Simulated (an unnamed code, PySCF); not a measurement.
F₂Sn, triplet, at a GFN2-xTB geometry (such geometries of metal compounds can be far from the true shape) (the spin is typed, not shown lowest) (all electrons, no relativity), with bond 2-1 at 2.4 times its length. Base run: PySCF with CASSCF(6,5)/STO-3G.

Input for PySCF:
```python
from pyscf import gto, scf, mcscf
import numpy

mol = gto.Mole()
mol.atom = '''
    Sn    0.030382   -0.018375    0.269998
    F     2.130558    4.368779   -2.158078
    F    -1.074247   -1.707523   -0.758288
'''
mol.basis = 'sto-3g'
mol.charge = 0
mol.spin = 2
mol.verbose = 4
mol.build()

mf = scf.ROHF(mol)
mf.kernel()
mc = mcscf.CASSCF(mf, 5, 6)
mc.fix_spin_(ss=2.0)
mc.kernel()
occ = numpy.linalg.eigvalsh(mc.fcisolver.make_rdm1(mc.ci, mc.ncas, mc.nelecas))[::-1]
ss = mc.fcisolver.spin_square(mc.ci, mc.ncas, mc.nelecas)[0]
print('natural occupations', occ.round(4), ' <S^2>', round(ss, 4))
```

Programs used: unnamed code, PySCF; a row that names a program was run with it.

Each row names what was changed in the base input (with any setting that the change needs).

| change | ΔE vs base (kcal/mol) | natural occupations | <S^2> of the state |
|---|---|---|---|
| base | 0.000 | 2.00 1.95 1.00 1.00 0.05 | 2.00 |
| correction = SC-NEVPT2 | -24.14 | 2.00 1.95 1.00 1.00 0.05 | 2.00 |
| code = unnamed | -22.65 | - | - |
| fix_spin_ = off | 0.000 | 2.00 1.95 1.00 1.00 0.05 | 2.00 |
| code = unnamed; correction = SC-NEVPT2, all electrons | -29.72 | - | - |
| state_average = 2 states | 0.049 | - | - |
| active space = 6 electrons, 6 orbitals | ? | ? | 2.00 |
| active space = 4 electrons, 4 orbitals | 0.139 | 1.95 1.00 1.00 0.05 | 2.00 |
| orbitals = fixed (CASCI) | 6.71 | 2.00 1.99 1.00 1.00 0.01 | 2.00 |
| solver = newton | 0.000 | 2.00 1.95 1.00 1.00 0.05 | 2.00 |
| orbitals = fixed (CASCI); correction = SC-NEVPT2 | ? | 2.00 1.99 1.00 1.00 0.01 | 2.00 |

**Question.** Complete the blanks.

**Answer.** 
- active space = 6 electrons, 6 orbitals, ΔE vs base (kcal/mol): -28.54
- active space = 6 electrons, 6 orbitals, natural occupations: 1.94 1.86 1.00 1.00 0.14 0.06
- orbitals = fixed (CASCI); correction = SC-NEVPT2, ΔE vs base (kcal/mol): -20.23

Active orbitals are taken around the Fermi level unless the row says otherwise; CASSCF can end in different local minima, and two programs can end on different orbitals. Here the unnamed code ended on a CASSCF(6,5) solution 22.65 kcal/mol below PySCF's, so the base is not the lowest solution, and every ΔE is measured from that higher one. State-averaged rows give the lowest state.

Open shells are given as the SCF converged; they aren't shown to be the lowest states, and a large step between rows can be another state.
